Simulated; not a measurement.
Coulomb parameter of the 5f shell of the actinium ion Ac+ in the model configuration [Rn] 5f1 7s1, as a second difference U = [E(n + 0.5) + E(n - 0.5) - 2 E(n)] / (0.5)^2 with all orbitals relaxed. "Bare": the charge of the atom changes with n. "Screened": the 7s shell takes up the change at fixed total charge, which measures U(5f,5f) + U(7s,7s) - 2 U(5f,7s). All-electron calculation, scalar-relativistic Kohn-Sham, BLYP, spin-unpolarised, spherical densities, point nucleus. Program: a radial shooting solver on a logarithmic mesh with Libxc functionals.

| case | configuration | E - E(n) (eV) |
|---|---|---|
| start | [Rn] 5f1 7s1 | 0.000 |
| bare +0.5 | [Rn] 5f1.5 7s1 | -1.059 |
| bare -0.5 | [Rn] 5f0.5 7s1 | 2.883 |
| screened +0.5 | [Rn] 5f1.5 7s0.5 | 2.411 |
| screened -0.5 | [Rn] 5f0.5 7s1.5 | -2.087 |

U(bare) = 7.297 eV, U(screened by 7s) = 1.295 eV, against the Slater integral F0(5f,5f) = 11.255 eV with frozen orbitals.

Timing: 5 timed runs behind this needed 0.19 to 0.39 s of wall time each (median 0.26 s), on one thread (processor not recorded).
